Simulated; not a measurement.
Input (RPA@PBE/cc-pVQZ):

Input:
```yaml
crystal:
  periodic: [false, false, false]
  atoms:
    - {symbol: C, position_ang: [-1.55014401, 0.01612694, -0.03329130]}
    - {symbol: Se, position_ang: [0.44456922, -0.00462508, 0.00954768]}
    - {symbol: H, position_ang: [-1.92706299, -0.59608292, -0.85700175]}
    - {symbol: H, position_ang: [-1.92491067, 1.03442984, -0.16736923]}
    - {symbol: H, position_ang: [-1.96251570, -0.37785583, 0.89949748]}
basis:
  gaussian:
    orbitals: cc-pVQZ
hamiltonian:
  xc: pbe
total_charge: -1
magnetization: {spin_polarized: false}
correlation: {method: rpa, electrons: outside_noble_gas}
```

End of the output:

```
WARN dft: RAYON_NUM_THREADS=1 ignored (pool sized by the plan → 1); use --threads N
Functional definition: PBE
integrals: 0.41 GiB planned
1260 factors; integrals over basis functions are off by at most 1.2e-3 eV
mean field: 1.22 GiB planned
mean field evaluation 1: about -66424.7131 eV, gradient 3.4e1 eV
mean field evaluation 2: about -66424.7053 eV, gradient 3.4e1 eV
mean field evaluation 4: about -66426.3761 eV, gradient 1.2e1 eV
mean field evaluation 8: about -66426.7578 eV, gradient 3.3e-2 eV
mean field evaluation 16: about -66426.7578 eV, gradient 1.5e-5 eV
mean field -66426.75783944 eV, -2441.1383249258 hartree, gradient 6.7e-6 eV, S^2 0.000000; 0 other end points of the search recorded, 0 dependent functions left out
15 core orbitals not correlated
reference -66382.39890486 eV, -2439.5081641474 hartree; 7, 7 occupied and 191, 191 virtual orbitals, 1260 factors
Total energy: -66399.87644523 eV, -2440.1504519094 hartree
```
